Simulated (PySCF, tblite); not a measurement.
Isomers of C3H9FSSi2, one GFN2-xTB conformer each. Single-point energies are computed at PBE0/pcSseg-1 (PySCF, gas phase, no added dispersion term), electronic only.

| SMILES | GFN2-xTB relative energy (kJ/mol) |
| --- | --- |
| C=C[Si@@](C)(F)S[SiH3] | 0.0 |
| F[C@]1(C[SiH3])[SiH2]CS1 | 249.2 |
| F/C=C\[SiH2]CS[SiH3] | 219.8 |
| FC/C=C\[SiH2]S[SiH3] | 115.3 |
| F[C@@]1([SiH3])C[SiH2]CS1 | 205.8 |

Conformers: `[CH2:1]=[CH:2][Si@@:3]([CH3:4])([F:5])[S:6][SiH3:7]` with C1–C2–Si3–C4 97°, C2–Si3–S6–Si7 -65°; `[F:1][C@:2]1([CH2:3][SiH3:4])[SiH2:5][CH2:6][S:7]1` with F1–C2–C3–Si4 -55°; `[F:1]/[CH:2]=[CH:3]\[SiH2:4][CH2:5][S:6][SiH3:7]` with C2–C3–Si4–C5 167°, C3–Si4–C5–S6 179°, Si4–C5–S6–Si7 179°; `[F:1][CH2:2]/[CH:3]=[CH:4]\[SiH2:5][S:6][SiH3:7]` with F1–C2–C3–C4 0°, C3–C4–Si5–S6 180°, C4–Si5–S6–Si7 180°; `[F:1][C@@:2]1([SiH3:3])[CH2:4][SiH2:5][CH2:6][S:7]1` with F1–C2–C4–Si5 69°, C2–C4–Si5–C6 28°, C4–Si5–C6–S7 1°, Si5–C6–S7–C2 -23°.

Problem. What does PBE0/pcSseg-1 give for the same structures?

Solution. 
```csv
SMILES,PBE0/pcSseg-1 E (Eh),PBE0/pcSseg-1 (kJ/mol),GFN2-xTB (kJ/mol),point group
C=C[Si@@](C)(F)S[SiH3],-1196.17440,0.0,0.0,C1
FC/C=C\[SiH2]S[SiH3],-1196.08268,240.8,115.3,Cs
F[C@@]1([SiH3])C[SiH2]CS1,-1196.06132,296.9,205.8,C1
F/C=C\[SiH2]CS[SiH3],-1196.05459,314.6,219.8,C1
F[C@]1(C[SiH3])[SiH2]CS1,-1196.04129,349.5,249.2,C1
```

Both levels put the same isomer lowest; measured from each level's own lowest isomer, the values differ by up to 125.5 kJ/mol (FC/C=C\[SiH2]S[SiH3]: 115.3 against 240.8). As drawn, the lowest has an Si–F bond and a C=C bond outside aromatic rings, which the highest lacks; the highest has a four-membered ring, which the lowest lacks.

Problem. Which frontier levels, dipoles and rotational constants go with these structures?

Solution. 
| SMILES | HOMO (eV, PBE0/pcSseg-1) | LUMO (eV) | dipole (D) | A, B, C (MHz) |
| --- | --- | --- | --- | --- |
| C=C[Si@@](C)(F)S[SiH3] | -7.48 | -0.79 | 1.77 | 1747, 1086, 925.0 |
| FC/C=C\[SiH2]S[SiH3] | -7.03 | -0.65 | 2.71 | 4004, 585.9, 519.0 |
| F[C@@]1([SiH3])C[SiH2]CS1 | -6.75 | 0.05 | 1.89 | 2474, 1109, 945.8 |
| F/C=C\[SiH2]CS[SiH3] | -6.87 | -0.37 | 3.05 | 6163, 434.6, 412.6 |
| F[C@]1(C[SiH3])[SiH2]CS1 | -6.78 | -0.78 | 2.47 | 2547, 966.6, 850.3 |

Problem. What happens when harmonic zero-point energies from GFN2-xTB frequencies are added?

Solution. 
```json
{"SMILES": "C=C[Si@@](C)(F)S[SiH3]", "ZPE (kJ/mol)": "282.7", "electronic (kJ/mol)": "0.0", "with ZPE (kJ/mol)": "0.0"}
{"SMILES": "FC/C=C\\[SiH2]S[SiH3]", "ZPE (kJ/mol)": "274.0", "electronic (kJ/mol)": "240.8", "with ZPE (kJ/mol)": "232.1"}
{"SMILES": "F[C@@]1([SiH3])C[SiH2]CS1", "ZPE (kJ/mol)": "273.3", "electronic (kJ/mol)": "296.9", "with ZPE (kJ/mol)": "287.5"}
{"SMILES": "F/C=C\\[SiH2]CS[SiH3]", "ZPE (kJ/mol)": "269.6", "electronic (kJ/mol)": "314.6", "with ZPE (kJ/mol)": "301.5"}
{"SMILES": "F[C@]1(C[SiH3])[SiH2]CS1", "ZPE (kJ/mol)": "271.7", "electronic (kJ/mol)": "349.5", "with ZPE (kJ/mol)": "338.4"}
```

The zero-point energies span 13.1 kJ/mol. The order is unchanged.

Wall time of the runs with 16 atoms in the input: PBE0/pcSseg-1 NMR shielding in PySCF (5 runs), 15 to 44 s each. They ran on one thread of various AMD EPYC, Arm Neoverse and Intel Xeon processors. The times give a sense of scale. The hosts were shared, so the times are rough.
